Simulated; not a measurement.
The gradient vanishes at this geometry of Ge2H4Si (point group Cs).

```xyz
7

Ge     1.1608    -0.0696     0.0095
Si    -1.1654    -0.1214     0.0281
Ge    -0.1140     2.0999    -0.4115
H      1.9341    -0.1740     1.3291
H      1.9249    -0.6658    -1.1784
H     -1.8747    -0.7730    -1.1036
H     -1.8659    -0.2961     1.3270
```
Charge 0, spin multiplicity 1.

Q: Is this stationary point a minimum or a saddle point for PBE0/def2-TZVP, restricted as run? Give the evidence from the Hessian.

A: First-order saddle, 89i cm⁻¹. Harmonic wavenumbers (cm⁻¹): 89i, 161, 208, 274, 353, 358, 407, 573, 621, 806, 870, 2139, 2160, 2206, 2232. The lowest imaginary mode moves mainly H7, H6, H5, H4. Stepping along it and relaxing lowers the energy by 0.03 kcal/mol: the bonds are kept (that point against this one: another conformation or arrangement), and the point group is then C1 (minimum). Another start of this set ends 1.46 kcal/mol lower than the final point (bonds 1 Ge–Ge, 1 Ge–H, 1 Ge–Si, 3 H–Si; Cs).
